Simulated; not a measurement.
Results of a calculation; reference values are marked as such.
Q: The mean radii <r> (bohr) of the occupied orbitals of an atom or ion are listed with their occupations. Code: a radial shooting solver on a logarithmic mesh with Libxc functionals. Model: scalar-relativistic Kohn-Sham, PBEsol, spin-polarised, spherical densities, finite nucleus; Fermi nuclear charge, rms radius of each element as measured or else 0.836 A^(1/3) + 0.57 fm.

| orbital | occ. | <r> |
|---|---|---|
| 1s up | 1 | 0.01106 |
| 1s down | 1 | 0.01106 |
| 2s up | 1 | 0.04636 |
| 2s down | 1 | 0.04636 |
| 2p up | 3 | 0.04521 |
| 2p down | 3 | 0.04521 |
| 3s up | 1 | 0.1203 |
| 3s down | 1 | 0.1203 |
| 3p up | 3 | 0.1279 |
| 3p down | 3 | 0.1279 |
| 3d up | 5 | 0.1173 |
| 3d down | 5 | 0.1173 |
| 4s up | 1 | 0.2573 |
| 4s down | 1 | 0.2573 |
| 4p up | 3 | 0.2836 |
| 4p down | 3 | 0.2836 |
| 4d up | 5 | 0.2928 |
| 4d down | 5 | 0.2928 |
| 4f up | 7 | 0.2806 |
| 4f down | 7 | 0.2806 |
| 5s up | 1 | 0.5153 |
| 5s down | 1 | 0.5154 |
| 5p up | 3 | 0.5894 |
| 5p down | 3 | 0.5894 |
| 5d up | 5 | 0.6748 |
| 5d down | 5 | 0.6746 |
| 6s up | 1 | 1.111 |
| 6s down | 1 | 1.107 |
| 6p up | 3 | 1.406 |
| 6p down | 3 | 1.395 |
| 5f up | 7 | 0.8994 |
| 5f down | 7 | 0.8937 |
| 6d up | 2 | 2.196 |
| 7p up | 2 | 3.805 |

Name the element and its charge. Open shells, if any, are filled with parallel spins first.

A: Z = 105, dubnium, charge +1: Db+ in [Rn] 5f14 6d2 7p2. The 1s radius gives Z: for a bare nucleus <r> = (2 gamma + 1)/(2Z) with gamma = sqrt(1 - (Z/c)^2), 0.01088 bohr for Z = 105, and screening makes it slightly larger (0.01106 here). The occupations add up to 104, and the charge is Z minus that.

The run behind this needed 0.49 s on one thread (processor not recorded).
